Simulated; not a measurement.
Results of a calculation; reference values are marked as such.
The rhodium ion Rh2+, 43 electrons, occupied as [Kr] 4d6.5 5d0.5 (fractional occupations, a model configuration). Code: a radial shooting solver on a logarithmic mesh with Libxc functionals. Model: Dirac Kohn-Sham, PBE, spin-unpolarised, spherical densities, point nucleus; open shells fill j = l - 1/2 first.

Normalised radial functions P(r) = r R(r) (large component), r in bohr:

```
   r/bohr * 4d5/2, o 5d3/2 (the largest magnitude, 0.897, reaches the edge; | marks zero, & curves that meet)
 0.001298                             &
 0.001511                             &
 0.001759                             &
 0.002048                             &
 0.002385                             &
 0.002776                             &
 0.003206                             &
 0.003732                             &
 0.004345                             &
 0.005058                             &
 0.005889                             &
 0.006855                             &
 0.007981                             &
 0.009291                             &
  0.01082                             &
  0.01259                             &
  0.01466                             &
  0.01707                             &
  0.01971                             &
  0.02294                             &
  0.02671                             &
  0.03109                             &
   0.0362                             o*
  0.04214                             o*
  0.04906                             o*
  0.05711                             |o*
  0.06649                             |o *
   0.0774                             |o  *
  0.09011                             |o   *
   0.1049                             | o   *
   0.1221                             | o     *
    0.141                             |  o      *
   0.1642                             |  o       *
   0.1911                             |   o        *
   0.2225                             |   o        *
   0.2591                             |   o        *
   0.3016                             |  o        *
   0.3511                             | o      *
   0.4087                             |o   *
   0.4758                            &|
   0.5539                      *    o |
   0.6449               *         o   |
   0.7507         *             o     |
    0.874     *                o      |
    1.009  *                   o      |
    1.175  *                    o     |
    1.368    *                   o    |
    1.592       *                   o |
    1.854          *                  |o
    2.158               *             |   o
    2.512                   *         |       o
    2.925                      *      |          o
    3.405                         *   |             o
    3.964                           * |              o
    4.615                            *|              o
    5.372                             *             o
    6.205                             *          o
    7.223                             *       o
    8.409                             *    o
    9.789                             * o
     11.4                             *o
    13.27                             &
    15.44                             &
```

4d5/2: eigenvalue -29.076 eV, 1 radial node at r = 0.465 bohr, <r> = 1.42 bohr, 90 % of the charge inside 2.22 bohr. 5d3/2: eigenvalue -8.428 eV, 2 radial nodes at r = 0.454, 1.79 bohr, <r> = 4.77 bohr, 90 % of the charge inside 6.94 bohr.

Timing: the calculation behind this took 0.15 s on one thread (processor not recorded).
